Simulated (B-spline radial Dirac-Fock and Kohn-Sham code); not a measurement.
6p3/2 photoionisation of Lr⁺ near threshold

System: lawrencium as Lr⁺ in the configuration 1s2 2s2 2p6 3s2 3p6 3d10 4s2 4p6 4d10 4f14 5s2 5p6 5d10 5f14 6s2 6p6 6d2 (an excited configuration). The computed 6p3/2 threshold is 36.41 eV; without correlation, outer thresholds are uncertain by 1 to 2 eV. With an open shell the threshold is an average over the terms of the final ion.

Model: independent-particle photoionisation in a Dirac-Hartree-Slater potential with a Latter tail, all multipoles, thresholds from Dirac-Fock ΔSCF. Program: a radial B-spline solver. Interchannel coupling and autoionising resonances are not included, so magnitudes near threshold are approximate.

Q: How do σ and β run from threshold to 400 eV kinetic energy?

A: The cross section shows no minimum in this range. It is largest at the lowest energy, 9.02 Mb. β ranges from -0.37 (at 204.6 eV) to 1.96.

```
kinetic energy (eV)  σ (Mb)      β
                1.5    9.02   1.51
                1.9    8.65   1.56
                2.3    8.22   1.60
                2.9    7.72   1.65
                3.7    7.16   1.71
                4.6    6.53   1.76
                5.7    5.85   1.81
                7.2    5.13   1.86
                9.0    4.40   1.90
               11.2    3.67   1.94
               14.0    2.98   1.96
               17.5    2.35   1.96
               21.9    1.79   1.94
               27.4    1.33   1.87
               34.2   0.955   1.75
               42.8   0.671   1.55
               53.5   0.465   1.26
               66.9   0.320   0.87
               83.7   0.225   0.46
              104.7   0.162   0.09
              130.9   0.120  -0.20
              163.6  0.0912  -0.35
              204.6  0.0710  -0.37
              255.8  0.0557  -0.28
              319.9  0.0437  -0.13
              400.0  0.0343   0.06
```
